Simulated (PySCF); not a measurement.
A survey of ²⁹Si NMR shifts

All values are calculated (PySCF 2.14.0 with density-fitted response routines): PBE0/pcSseg-1 with gauge-including orbitals, geometry from GFN2-xTB. Relativity neglected, no solvent model, one conformer, rapidly exchanging positions averaged.

Shieldings were converted by a linear fit to measured shifts: ²⁹Si: δ = 279.94 − 0.822σ (rms 8.9 ppm, 72 shifts, 25.8 ppm with the 6 outliers that the fit left out vs TMS, solution or neat liquid). A few per cent of atoms miss by over 2 rms, more outside the fitted compound classes.

Task: Give the ²⁹Si shifts of `CO[SiH2]C1=C[C@@H]1C#N`, `C/C(C=O)=N/[SiH2]O[SiH3]`, `O[SiH2]c1ccccn1`, `Cl[SiH2][SiH2]SC1CC1`, `CS[Si@@H](Cl)/C=C\[SiH3]`.

Result: 
| compound | environment | δ (ppm) |
| --- | --- | --- |
| CO[SiH2]C1=C[C@@H]1C#N | silicon bonded to C, O, 2 H | -38.1 |
| [CH3:1]/[C:2]([CH:3]=[O:4])=[N:5]/[SiH2:6][O:7][SiH3:8] | Si8: silicon bonded to O, 3 H | -45.8 |
| [CH3:1]/[C:2]([CH:3]=[O:4])=[N:5]/[SiH2:6][O:7][SiH3:8] | Si6: silicon bonded to N, O, 2 H | -53.2 |
| O[SiH2]c1ccccn1 | silicon bonded to C, O, 2 H | -38.8 |
| [Cl:1][SiH2:2][SiH2:3][S:4][CH:5]1[CH2:6][CH2:7]1 | Si2: silicon bonded to Cl, Si, 2 H | -35.6 |
| [Cl:1][SiH2:2][SiH2:3][S:4][CH:5]1[CH2:6][CH2:7]1 | Si3: silicon bonded to S, Si, 2 H | -54.2 |
| [CH3:1][S:2][Si@@H:3]([Cl:4])/[CH:5]=[CH:6]\[SiH3:7] | Si3: silicon bonded to C, Cl, S, H | -6.0 |
| [CH3:1][S:2][Si@@H:3]([Cl:4])/[CH:5]=[CH:6]\[SiH3:7] | Si7: silicon bonded to C, 3 H | -72.1 |

Cost: 5 timed runs behind this (PBE0/pcSseg-1 NMR shielding; inputs of 15 to 17 atoms) took 37 to 60 s of wall time each (median 56 s), on one thread of Arm Neoverse N1 or Arm Neoverse V2. The hosts were shared with other jobs, which can slow a run.
